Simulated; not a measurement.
All-electron atom: Cf IV in [Xe] 4f14 5d10 5f9 6s1 6p6 6f1 (not the ground configuration).

Calculated with a radial shooting solver on a logarithmic mesh with Libxc functionals: scalar-relativistic Kohn-Sham, PBE, spin-unpolarised, spherical densities, finite nucleus; Fermi nuclear charge, rms radius 5.84 fm (estimated from 0.836 A^(1/3) + 0.57 fm).

Energy parts (eV):
| part | energy |
|---|---|
| total | -895484.61 |
| kinetic | 1082431.34 |
| electron-nucleus | -2290267.84 |
| Hartree | 326730.80 |
| exchange-correlation | -14378.91 |

Orbitals (lengths in bohr, moments of r in powers of bohr; r(max) is where P^2 peaks):
1s: occ. 2; eigenvalue (eV) -135525.9; r(max) 0.007212
2s: occ. 2; eigenvalue (eV) -26007.10; r(max) 0.04370
2p: occ. 6; eigenvalue (eV) -21107.38; r(max) 0.03806
3s: occ. 2; eigenvalue (eV) -6726.522; r(max) 0.1242
3p: occ. 6; eigenvalue (eV) -5385.886; r(max) 0.1286
3d: occ. 10; eigenvalue (eV) -4331.922; r(max) 0.1055
4s: occ. 2; eigenvalue (eV) -1803.876; r(max) 0.2757
4p: occ. 6; eigenvalue (eV) -1366.955; r(max) 0.2978
4d: occ. 10; eigenvalue (eV) -965.6439; r(max) 0.3003
4f: occ. 14; eigenvalue (eV) -554.6478; r(max) 0.2577
5s: occ. 2; eigenvalue (eV) -440.6440; r(max) 0.5636
5p: occ. 6; eigenvalue (eV) -301.4722; r(max) 0.6295
5d: occ. 10; eigenvalue (eV) -165.4692; r(max) 0.7032
5f: occ. 9; eigenvalue (eV) -41.3644; r(max) 0.8604
6s: occ. 1; eigenvalue (eV) -92.7301; r(max) 1.177
6p: occ. 6; eigenvalue (eV) -58.5961; r(max) 1.409
6d: occ. 0; eigenvalue (eV) -28.4305; r(max) 1.888
6f: occ. 1; eigenvalue (eV) -11.5628; r(max) 4.026
7s: occ. 0; eigenvalue (eV) -27.4947; r(max) 2.662

The highest occupied level is 6f at -11.563 eV. The configuration is held as typed, so some empty levels lie below it. The density falls to 0.001 e/bohr^3 at r = 4.58 bohr.

The run behind this needed 0.2 s of wall time on one thread (processor not recorded).
